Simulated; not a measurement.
Program: an electronic-structure code.

The input (input.yaml):

```yaml
crystal:
  periodic: [false, false, false]
  atoms:
    - { symbol: Sn, position_ang: [0.320234, 0.0, -0.158057] }
    - { symbol: H, position_ang: [0.198637, 0.0, 1.571126] }
    - { symbol: H, position_ang: [1.99036, 0.0, -0.587335] }
    - { symbol: H, position_ang: [-0.445957, 1.4155, -0.77064] }
    - { symbol: H, position_ang: [-0.445957, -1.4155, -0.77064] }
    - { symbol: Br, position_ang: [-3.390463, 0.0, 1.920092] }
    - { symbol: H, position_ang: [-1.978554, 0.0, 2.203552] }
basis:
  gaussian: { orbitals: def2-SVP }
hamiltonian:
  xc: pbe
neb:
  order_check: false
  images: 5
  f_tol: 0.05
  max_iterations: 8
  optimiser: fire
  climbing: immediate
  final_atoms:
    - { symbol: Sn, position: [-0.45997718, -7.99e-05, -0.79759052] }
    - { symbol: H, position: [0.01132017, 0.00030912, 3.64089844] }
    - { symbol: H, position: [0.87626364, -0.00023014, 0.29028495] }
    - { symbol: H, position: [-0.52721899, 1.43095745, -1.75589014] }
    - { symbol: H, position: [-0.52725799, -1.43088354, -1.75623572] }
    - { symbol: Br, position: [-2.54189543, -0.00025923, 0.63497393] }
    - { symbol: H, position: [-0.58293421, 0.00018624, 3.15165705] }
  initial_path: idpp
```

Launched with:

```bash
$ dft run input.yaml --threads 1 --pin off --max-ram 2048MiB --backend cpu --events-out ev --progress --plain --runs-dir out
```

Q: Does this input run?

A: The program refused the input.

```
Error: 7 input errors — fix all and re-run
  1. invalid value for `neb.final_atoms`: atom 0 takes position alone, and under basis.gaussian position_ang alone
  2. invalid value for `neb.final_atoms`: atom 1 takes position alone, and under basis.gaussian position_ang alone
  3. invalid value for `neb.final_atoms`: atom 2 takes position alone, and under basis.gaussian position_ang alone
  4. invalid value for `neb.final_atoms`: atom 3 takes position alone, and under basis.gaussian position_ang alone
  5. invalid value for `neb.final_atoms`: atom 4 takes position alone, and under basis.gaussian position_ang alone
  6. invalid value for `neb.final_atoms`: atom 5 takes position alone, and under basis.gaussian position_ang alone
  7. invalid value for `neb.final_atoms`: atom 6 takes position alone, and under basis.gaussian position_ang alone
```

Timing: the PBE/def2-SVP path search behind this (7 atoms in its input) lasted 0.02 s of wall time on one thread of Arm Neoverse V2. The host was shared with other jobs. The program was a development build.
